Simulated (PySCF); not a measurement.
# Continuum solvent and chemical shifts

Molfile (atoms numbered from 1):
```
C4F6O3
     RDKit          3D

 13 12  0  0  0  0  0  0  0  0999 V2000
   -1.2324   -1.7571   -0.6402 O   0  0  0  0  0  0  0  0  0  0  0  0
   -1.1523   -0.6513   -0.2341 C   0  0  0  0  0  0  0  0  0  0  0  0
   -0.0016    0.0363    0.0314 O   0  0  0  0  0  0  0  0  0  0  0  0
    1.1961   -0.3142   -0.5243 C   0  0  0  0  0  0  0  0  0  0  0  0
    1.3569   -0.9569   -1.5018 O   0  0  0  0  0  0  0  0  0  0  0  0
    2.3220    0.3174    0.3160 C   0  0  0  0  0  0  0  0  0  0  0  0
    2.2061    1.6401    0.3067 F   0  0  0  0  0  0  0  0  0  0  0  0
    3.4932   -0.0204   -0.1821 F   0  0  0  0  0  0  0  0  0  0  0  0
    2.2404   -0.1102    1.5703 F   0  0  0  0  0  0  0  0  0  0  0  0
   -2.3469    0.2495    0.1324 C   0  0  0  0  0  0  0  0  0  0  0  0
   -2.2890    0.5851    1.4154 F   0  0  0  0  0  0  0  0  0  0  0  0
   -2.3127    1.3570   -0.6001 F   0  0  0  0  0  0  0  0  0  0  0  0
   -3.4728   -0.3920   -0.0992 F   0  0  0  0  0  0  0  0  0  0  0  0
  1  2  2  0
  2  3  1  0
  3  4  1  0
  4  5  2  0
  4  6  1  0
  6  7  1  0
  6  8  1  0
  6  9  1  0
  2 10  1  0
 10 11  1  0
 10 12  1  0
 10 13  1  0
M  END
```

GIAO PBE0/pcSseg-1 in PySCF 2.14 on one PBE0-D3(BJ)/def2-SVP conformer, non-relativistic, equivalent nuclei averaged. Solvents enter as an IEF-PCM continuum (cyclohexane with ε = 2.0, chloroform with ε = 4.7, acetonitrile with ε = 35.7) around the gas-phase geometry. Shifts are referred to TMS, CFCl3 computed in the same medium.

Gas phase, δ in ppm: C2/C4 156.4, C6/C10 118.3, F7/F8/F9/F11/F12/F13 -87.8. Dipole moment 1.25 D.

Q: How does each δ change in the continuum?

A: 
```json
{"atoms": "C2/C4", "environment": "anhydride carbonyl carbon", "Δδ, cyclohexane": "+0.9", "Δδ, chloroform": "+1.6", "Δδ, acetonitrile": "+2.3"}
{"atoms": "C6/C10", "environment": "CF3 carbon", "Δδ, cyclohexane": "+0.5", "Δδ, chloroform": "+0.8", "Δδ, acetonitrile": "+1.2"}
{"atoms": "F7/F8/F9/F11/F12/F13", "environment": "fluorine of a CF3 group", "Δδ, cyclohexane": "+1.0", "Δδ, chloroform": "+1.7", "Δδ, acetonitrile": "+2.3"}
```

Changes are relative to the gas phase. The dipole moment becomes 1.39 D in cyclohexane, 1.52 D in chloroform, 1.63 D in acetonitrile.

Q: Which of the listed nuclei move most (in ppm), and what does the model miss? (N and O are left out, as their reference compounds move with the solvent too.)

A: C2/C4 (anhydride carbonyl carbon, +2.3 ppm) and F7/F8/F9/F11/F12/F13 (fluorine of a CF3 group, +2.3 ppm) in acetonitrile. A continuum only polarises the solute; specific hydrogen bonds, the anisotropy of aromatic solvents and changes of geometry or conformer are outside it.

Timing: 4 timed runs behind this (PBE0/pcSseg-1 NMR shielding; inputs of 13 atoms) needed 23 to 44 s of wall time each, on 1 to 2 threads of Intel Xeon Platinum 8375C or Intel Xeon Platinum 8488C. The hosts were shared with other jobs.
